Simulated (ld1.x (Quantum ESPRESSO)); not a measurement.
## Pu (Z = 94): TM semilocal pseudisation with PBE, scalar-relativistic reference atom.

Pu (Z = 94), norm-conserving Troullier–Martins (semilocal form), made with ld1.x (Quantum ESPRESSO) 7.5 (PBE, scalar-relativistic). Core [Rn], reference 5f5 6d0 7s0 7p0 (charge +3). Waves: 7s (bound, empty): rc 2.78 bohr; 7p (bound, empty): rc 3.42 bohr; 6d (bound, empty): rc 3.64 bohr; 5f (bound): rc 1.50 bohr. Local part: the f channel. Core correction: none.

- Cutoffs needed: 110 Ry and 140 Ry (the cutoffs (Ry, on a coarse ladder) from which the occupation-weighted sum of valence levels, in a spherical-Bessel basis at the reference potential, stays within 10 and 1 mRy of its value at 400 Ry)
- Ghost test: no extra level below or beside the all-electron valence levels (s, p, d, f tested); the semilocal form is local in each channel, so this says nothing of the separable form that plane-wave codes build from it (spherical-Bessel basis up to 400 Ry, 20 bohr box)
- Configuration tests: 2 of 7 tests not solved or not reliable; not counted: 5f6 6d0 7s0 7p2 (pseudo-atom not self-consistent, printed error -251 eV); 5f6 6d0 7s1 7p1 (solver errors, printed error -2.6 eV)

Cost: the run behind this took 3.2 s of wall time on one thread (processor not recorded).
